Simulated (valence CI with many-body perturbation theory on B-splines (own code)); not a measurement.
Which ion has this spectrum?

A relativistic CI+MBPT calculation for an atom or ion with 40 electrons gives these levels (cm⁻¹):

```tsv
J	Parity	E	g
0	even	0	
1	even	292672	1.50
4	even	342546	1.06
2	even	352599	1.19
3	even	364764	1.11
0	even	620059	
2	even	620474	1.31
4	even	634058	1.14
3	even	638865	1.19
5	even	656681	1.08
6	even	670988	1.07
1	even	673308	1.05
3	even	685385	1.06
4	even	690377	1.03
```

The energies are calculated, and their last digits are not significant.

(1) Which is it?
A. Ra48+
B. Bi43+
C. Fr47+
D. Rn46+

## Answers

(1) D. Rn46+, ground level (4d3/2^4) J=0.

The calculation behind this needed 81 s of wall time on one thread of Intel Xeon at 2.3 GHz. The host was shared, so the time is rough.
